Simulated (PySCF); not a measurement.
Ga(Me)3(NH3) (C3H12GaN), SMILES N.[Ga]([CH3])([CH3])[CH3] (of its parts, which are bonded in the computed structure), neutral, multiplicity 1. Atoms are numbered in the order given.

```xyz
17

Ga     0.0000     0.0000     0.2179
C     -1.7192     0.9926     0.5029
H     -1.6921     2.0082     0.0717
H     -1.9213     1.1092     1.5814
H     -2.5852     0.4613     0.0717
C      1.7192     0.9926     0.5029
H      1.6921     2.0082     0.0717
H      2.5852     0.4613     0.0717
H      1.9213     1.1092     1.5814
C      0.0000    -1.9852     0.5029
H      0.0000    -2.2185     1.5814
H      0.8931    -2.4695     0.0717
H     -0.8931    -2.4695     0.0717
N      0.0000     0.0000    -1.9874
H      0.8248    -0.4762    -2.3568
H      0.0000     0.9524    -2.3568
H     -0.8248    -0.4762    -2.3568
```

Geometry: B3LYP-D3(BJ)/def2-SVP. The isomer is the one that the SMILES or the coordinates give; other isomers of the formula were not compared.

Two levels are set side by side: PBE/pcSseg-1 (PySCF) and PBE0/pcSseg-1 (PySCF). GIAO shifts against NH3 (¹⁵N), TMS (¹H), TMS (¹³C) at the same level; non-relativistic, no solvent, atoms listed together averaged. Differences are taken from unrounded values.

| quantity | PBE0 | PBE | PBE minus PBE0 |
|---|---|---|---|
| δ(¹³C) of C2, C6, C10 (ppm) | -5.7 | -4.7 | 1.0 |
| δ(¹⁵N) of N14 (ppm) | 35.1 | 40.2 | 5.1 |
| δ(¹H) of H15, H16, H17 (ppm) | 1.60 | 1.49 | -0.11 |

Rough cost on one machine, each run with all the roots and properties that it gave: PBE0 against PBE within a factor of 2.
